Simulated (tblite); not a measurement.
Start geometry of `CNC(=O)C/C=C/[SiH2]O[SiH3]` from a force field or distance geometry (Å):
```
atom  x, y, z in Å
C1     2.7334    2.0181   -1.2866
N2     2.2873    0.6998   -0.9382
C3     2.1229    0.3279    0.3924
O4     2.2986    1.1026    1.3241
C5     1.6213   -1.0990    0.5864
C6     0.1165   -1.1009    0.6531
C7    -0.6737   -1.7730   -0.1937
Si8   -2.5070   -1.7883   -0.1578
O9    -3.1546   -0.5423   -1.0220
Si10  -3.2056    1.1111   -0.9690
H11    3.0378    2.0140   -2.3331
H12    1.8835    2.7079   -1.1525
H13    3.5505    2.3314   -0.6357
H14    2.0292    0.0496   -1.6633
H15    2.0413   -1.4773    1.5140
H16    1.9888   -1.7292   -0.2234
H17   -0.3040   -0.4954    1.4632
H18   -0.2568   -2.3850   -0.9875
H19   -2.9928   -1.7197    1.2444
H20   -2.9744   -3.0665   -0.7481
H21   -4.1459    1.6161   -2.0015
H22   -3.6579    1.5653    0.3652
H23   -1.8430    1.6597   -1.2430
```

Question: What comes out of this run: GFN2-xTB geometry optimisation, gas phase in tblite 0.8.0?

Answer: 
```
atom  x, y, z in Å
C1     2.3841    1.7541   -1.5942
N2     1.7896    0.6911   -0.8233
C3     2.2720    0.2982    0.3735
O4     3.2580    0.7797    0.8873
C5     1.4839   -0.8445    1.0199
C6     0.0601   -0.8999    0.5795
C7    -0.4957   -1.8843   -0.1196
Si8   -2.2778   -1.8789   -0.7220
O9    -2.8518   -0.3631   -0.6567
Si10  -2.9442    1.2416   -0.4782
H11    2.6827    1.3944   -2.5806
H12    1.6856    2.5852   -1.7128
H13    3.2640    2.0977   -1.0523
H14    0.9522    0.2542   -1.1782
H15    1.5496   -0.6988    2.1007
H16    2.0019   -1.7759    0.7748
H17   -0.5373   -0.0355    0.8470
H18    0.1176   -2.7435   -0.3675
H19   -3.1609   -2.6714    0.1316
H20   -2.3338   -2.2594   -2.1354
H21   -4.2055    1.6241   -1.1034
H22   -2.9101    1.5270    0.9552
H23   -1.7888    1.8347   -1.1583
```

The energy falls by 39.1 kJ/mol over 247 L-BFGS steps, the largest force on an atom goes from 2.01 to 0.010 eV/Å, and the atoms move by 0.838 Å rms after alignment. The bond that changes most is C7–Si8 (alkene CH carbon to oxygen-bound silicon), which lengthens by 0.048 Å. Bonds longer at the end by more than 0.005 Å: 4 of 22; shorter: 13. Among the angles that change most is Si8–O9–Si10, from 138.6° to 162.1°. Among the dihedrals that turn most is C6–C7–Si8–H20, from -153° to 132°. Rotational constants go from 1307, 437.1, 363.0 to 1361, 467.2, 393.9 MHz. The orientation of the end geometry is arbitrary; only internal coordinates are fixed.

The run took 4.6 s of wall time on one thread of an Arm Neoverse N1, shared host.

Its lowest GFN2-xTB frequency is 11 cm⁻¹, too small to tell a flat minimum from a shallow saddle. One conformer, not necessarily the lowest.

The numbers are calculated, not measured.
